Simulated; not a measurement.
Results of a calculation; reference values are marked as such.
Species: Cs II. Configuration: [Kr] 4d8 5s2 5p6 6s2 (not the ground configuration).

Level of theory: scalar-relativistic Kohn-Sham, PBE, spin-unpolarised, spherical densities, finite nucleus; Fermi nuclear charge, rms radius 4.8041 fm (a radial shooting solver on a logarithmic mesh with Libxc functionals).

Energy parts (eV):
| part | energy |
|---|---|
| total | -211712.29 |
| kinetic | 223063.84 |
| electron-nucleus | -510690.37 |
| Hartree | 81093.06 |
| exchange-correlation | -5178.82 |

Orbitals (lengths in bohr, moments of r in powers of bohr; r(max) is where P^2 peaks; r(90%) holds 90 % of the orbital's charge):
1s: occ. 2; eigenvalue (eV) -35834.69; r(max) 0.01678; <1/r> 59.39; r(90%) 0.0470
2s: occ. 2; eigenvalue (eV) -5654.353; r(max) 0.09489; <1/r> 13.64; r(90%) 0.173
2p: occ. 6; eigenvalue (eV) -5076.436; r(max) 0.07619; <1/r> 13.00; r(90%) 0.160
3s: occ. 2; eigenvalue (eV) -1204.791; r(max) 0.2724; <1/r> 4.920; r(90%) 0.439
3p: occ. 6; eigenvalue (eV) -1018.806; r(max) 0.2665; <1/r> 4.671; r(90%) 0.445
3d: occ. 10; eigenvalue (eV) -746.0832; r(max) 0.2203; <1/r> 4.427; r(90%) 0.428
4s: occ. 2; eigenvalue (eV) -252.9469; r(max) 0.6395; <1/r> 2.041; r(90%) 0.987
4p: occ. 6; eigenvalue (eV) -192.6796; r(max) 0.6682; <1/r> 1.885; r(90%) 1.06
4d: occ. 8; eigenvalue (eV) -104.5288; r(max) 0.7094; <1/r> 1.636; r(90%) 1.21
5s: occ. 2; eigenvalue (eV) -44.8800; r(max) 1.466; <1/r> 0.8242; r(90%) 2.30
5p: occ. 6; eigenvalue (eV) -29.3157; r(max) 1.640; <1/r> 0.7121; r(90%) 2.66
6s: occ. 2; eigenvalue (eV) -9.0470; r(max) 3.639; <1/r> 0.3147; r(90%) 5.73

The highest occupied level is 6s at -9.047 eV. The density falls to 0.001 e/bohr^3 at r = 5.19 bohr. Summed over all electrons, <r^2> = 77.21 bohr^2, which gives a Langevin (diamagnetic) susceptibility term of -61.2 x 10^-6 cm^3/mol.

Run time: the calculation behind this took 0.11 s of wall time on one thread (processor not recorded).
